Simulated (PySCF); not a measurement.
The multiplicity was assumed; other spin states weren't computed.

B3LYP has the VWN-RPA correlation part, as in Gaussian. 

```xyz
18

Cr     0.0014    -0.0022     0.1837
O      0.0129    -0.0208     1.7508
N      2.0074    -0.0206    -0.3674
H      2.5841    -0.2200     0.4626
H      2.2668    -0.7332    -1.0624
H      2.3729     0.8641    -0.7420
N      0.0158     2.1112     0.1531
H      0.0805     2.6269    -0.7338
H     -0.8143     2.4831     0.6326
H      0.7927     2.4488     0.7366
N     -2.0125     0.0290    -0.3379
H     -2.2821     0.7593    -1.0102
H     -2.3830    -0.8460    -0.7302
H     -2.5772     0.2061     0.5053
N     -0.0140    -2.1143     0.1031
H     -0.0907    -2.6086    -0.7950
H      0.8224    -2.4972     0.5624
H     -0.7831    -2.4658     0.6887
```

Charge 2, multiplicity 3.

Task: Give the Mulliken and meta-Löwdin atomic charges from PySCF with B3LYP-D3(BJ)/def2-TZVP // r2SCAN-D4/def2-SVP.

Result: 
| atom | Mulliken (e) | meta-Löwdin (e) |
|---|---|---|
| Cr1 | 0.89 | 1.22 |
| O2 | -0.40 | -0.39 |
| N3 | -0.57 | -0.56 |
| H4 | 0.33 | 0.30 |
| H5 | 0.31 | 0.28 |
| H6 | 0.31 | 0.28 |
| N7 | -0.56 | -0.56 |
| H8 | 0.31 | 0.27 |
| H9 | 0.31 | 0.28 |
| H10 | 0.32 | 0.28 |
| N11 | -0.57 | -0.56 |
| H12 | 0.31 | 0.28 |
| H13 | 0.31 | 0.28 |
| H14 | 0.33 | 0.30 |
| N15 | -0.56 | -0.56 |
| H16 | 0.31 | 0.27 |
| H17 | 0.31 | 0.28 |
| H18 | 0.32 | 0.28 |
